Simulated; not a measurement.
Input (B3LYP-D3(BJ)/def2-TZVP):

Input:
```yaml
crystal:
  periodic: [false, false, false]
  atoms:
    - {symbol: Cu, position_ang: [0.43501774, 0.15784627, -0.62835287]}
    - {symbol: H, position_ang: [-0.42415263, -0.10472992, 0.65301355]}
basis:
  gaussian:
    orbitals: def2-TZVP
hamiltonian:
  xc: b3lyp
  dispersion: d3bj
total_charge: -1
magnetization: {spin_polarized: true, initial_magnetization: 1}
relax: {f_tol: 0.002, max_steps: 150}
```

Output:

```
WARN dft: RAYON_NUM_THREADS=1 ignored (pool sized by the plan → 1); use --threads N
Functional definition: B3LYP
integrals: 0.01 GiB planned
539 factors; integrals over basis functions are off by at most 4.2e-4 eV
mean field: 0.17 GiB planned
mean field evaluation 1: about -44367.6363 eV, gradient 3.9e2 eV
mean field evaluation 2: about -44237.3284 eV, gradient 4.7e2 eV
mean field evaluation 4: about -44656.5116 eV, gradient 2.3e1 eV
mean field evaluation 8: about -44657.8539 eV, gradient 2.0e-1 eV
mean field evaluation 16: about -44657.8876 eV, gradient 1.3e-4 eV
mean field evaluation 32: about -44654.7173 eV, gradient 4.3e0 eV
mean field -44657.88757522 eV, -1641.1470981858 hartree, gradient 1.7e-5 eV, S^2 0.754165; 2 other end points of the search recorded, 0 dependent functions left out
the calculation of the forces begins
reference -44657.88773538 eV, -1641.1471040717 hartree; 16, 15 occupied and 35, 36 virtual orbitals, 539 factors
relax step   1: F+E_penalty+E_count = -44657.90487542 eV  Δ(F+E_penalty+E_count) = +0.000e0 eV  max|allowed force component| = 2.602e-1 eV/Å  Δτ_max = 0.0000 Å  (111 SCF iters, accepted)
these checks for a lower state are left out or cut short: starts, cluster_reference, orbital_swaps, neighbouring_geometries, increment
integrals: 0.01 GiB planned
539 factors; integrals over basis functions are off by at most 4.1e-4 eV
mean field: 0.17 GiB planned
mean field -44657.89190979 eV, -1641.1472574785 hartree, gradient 1.0e-5 eV, S^2 0.754263; 0 other end points of the search recorded, 0 dependent functions left out
the calculation of the forces begins
reference -44657.89207088 eV, -1641.1472633985 hartree; 16, 15 occupied and 35, 36 virtual orbitals, 539 factors
relax step   2: F+E_penalty+E_count = -44657.90930671 eV  Δ(F+E_penalty+E_count) = -4.431e-3 eV  max|allowed force component| = 1.384e-1 eV/Å  Δτ_max = 0.0091 Å  (28 SCF iters, accepted)
these checks for a lower state are left out or cut short: starts, cluster_reference, orbital_swaps, neighbouring_geometries, increment
integrals: 0.01 GiB planned
539 factors; integrals over basis functions are off by at most 3.9e-4 eV
mean field: 0.17 GiB planned
mean field -44657.89366391 eV, -1641.1473219412 hartree, gradient 2.4e-5 eV, S^2 0.754386; 0 other end points of the search recorded, 0 dependent functions left out
the calculation of the forces begins
reference -44657.89382627 eV, -1641.1473279076 hartree; 16, 15 occupied and 35, 36 virtual orbitals, 539 factors
relax step   3: F+E_penalty+E_count = -44657.91122065 eV  Δ(F+E_penalty+E_count) = -1.914e-3 eV  max|allowed force component| = 8.506e-3 eV/Å  Δτ_max = 0.0109 Å  (34 SCF iters, accepted)
these checks for a lower state are left out or cut short: starts, cluster_reference, orbital_swaps, neighbouring_geometries, increment
integrals: 0.01 GiB planned
539 factors; integrals over basis functions are off by at most 3.9e-4 eV
mean field: 0.17 GiB planned
mean field -44657.89364703 eV, -1641.1473213210 hartree, gradient 4.3e-5 eV, S^2 0.754400; 0 other end points of the search recorded, 0 dependent functions left out
the calculation of the forces begins
reference -44657.89380954 eV, -1641.1473272931 hartree; 16, 15 occupied and 35, 36 virtual orbitals, 539 factors
relax step   4: F+E_penalty+E_count = -44657.91122561 eV  Δ(F+E_penalty+E_count) = -4.960e-6 eV  max|allowed force component| = 5.153e-3 eV/Å  Δτ_max = 0.0012 Å  (23 SCF iters, accepted)
these checks for a lower state are left out or cut short: starts, cluster_reference, orbital_swaps, neighbouring_geometries, increment
integrals: 0.01 GiB planned
539 factors; integrals over basis functions are off by at most 3.9e-4 eV
mean field: 0.17 GiB planned
mean field -44657.89365833 eV, -1641.1473217361 hartree, gradient 2.1e-5 eV, S^2 0.754395; 0 other end points of the search recorded, 0 dependent functions left out
the calculation of the forces begins
reference -44657.89382078 eV, -1641.1473277061 hartree; 16, 15 occupied and 35, 36 virtual orbitals, 539 factors
relax step   5: F+E_penalty+E_count = -44657.91122852 eV  Δ(F+E_penalty+E_count) = -2.907e-6 eV  max|allowed force component| = 1.203e-5 eV/Å  Δτ_max = 0.0005 Å  (22 SCF iters, accepted)
integrals: 0.01 GiB planned
539 factors; integrals over basis functions are off by at most 3.9e-4 eV
mean field: 0.17 GiB planned
mean field evaluation 64: about -44657.8937 eV, gradient 2.1e-5 eV
mean field evaluation 96: about -44654.5286 eV, gradient 2.1e0 eV
mean field -44657.89365833 eV, -1641.1473217361 hartree, gradient 2.1e-5 eV, S^2 0.754395; 3 other end points of the search recorded, 0 dependent functions left out
the calculation of the forces begins
reference -44657.89382078 eV, -1641.1473277061 hartree; 16, 15 occupied and 35, 36 virtual orbitals, 539 factors
Total energy: -44657.91139097 eV, -1641.1479733986 hartree
Atom 0 at     0.446417     0.161330    -0.645354 Å, force     0.000008     0.000002    -0.000012 eV/Å
Atom 1 at    -0.435552    -0.108214     0.670014 Å, force    -0.000008    -0.000002     0.000012 eV/Å
Dipole moment:     0.050386     0.015399    -0.075146 e Å
```
